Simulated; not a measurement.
Values are calculated unless marked as measured or tabulated.
Question: Ra VIII, 81 electrons, occupied as [Hg] 6p1. Level of theory: scalar-relativistic Kohn-Sham, LDA (Slater exchange, VWN5 correlation), spin-polarised, spherical densities, finite nucleus; open shells are filled with parallel spins first (spin-orbit coupling, left out, can overturn this in heavy ions); Fermi nuclear charge, rms radius 5.7211 fm (a radial shooting solver on a logarithmic mesh with Libxc functionals). Some entries of the table are withheld. Estimate them.

| orbital | occ. | eigenvalue (Ry) | <r^2> (bohr^2) |
|---|---|---|---|
| 1s up | 1 | -7653.014 | 0.0002967 |
| 1s down | 1 | -7653.011 | 0.0002967 |
| 2s up | 1 | -1411.655 | 0.004458 |
| 2s down | 1 | -1411.653 | 0.004458 |
| 2p up | 3 | -1191.587 | 0.003898 |
| 2p down | 3 | -1191.585 | 0.003898 |
| 3s up | 1 | -354.6762 | 0.02857 |
| 3s down | 1 | -354.6740 | 0.02857 |
| 3p up | 3 | -292.8207 | 0.03015 |
| 3p down | 3 | -292.8183 | 0.03015 |
| 3d up | 5 | -235.1842 | 0.02503 |
| 3d down | 5 | -235.1820 | 0.02503 |
| 4s up | 1 | -91.45675 | 0.1336 |
| 4s down | 1 | -91.45334 | 0.1336 |
| 4p up | 3 | -71.19852 | 0.1545 |
| 4p down | 3 | -71.19484 | 0.1545 |
| 4d up | 5 | -49.49995 | 0.1701 |
| 4d down | 5 | -49.49596 | 0.1701 |
| 4f up | 7 | -26.03143 | 0.1769 |
| 4f down | 7 | -26.02724 | 0.1768 |
| 5s up | 1 | -23.71315 | 0.5955 |
| 5s down | 1 | -23.70424 | 0.5953 |
| 5p up | 3 | -17.61279 | (1) |
| 5p down | 3 | -17.60235 | (2) |
| 5d up | 5 | -10.90880 | 1.090 |
| 5d down | 5 | -10.89021 | 1.085 |
| 6s up | 1 | -7.99226 | 2.667 |
| 6s down | 1 | -7.92359 | 2.654 |
| 6p up | 1 | -6.32913 | 3.559 |
| 6p down | 0 | -6.24949 | 3.557 |

Answer: 
(1) 5p up <r^2> (bohr^2): 0.7584
(2) 5p down <r^2> (bohr^2): 0.7576

Time and hardware: the run behind this took 0.3 s of wall time on one thread (processor not recorded).
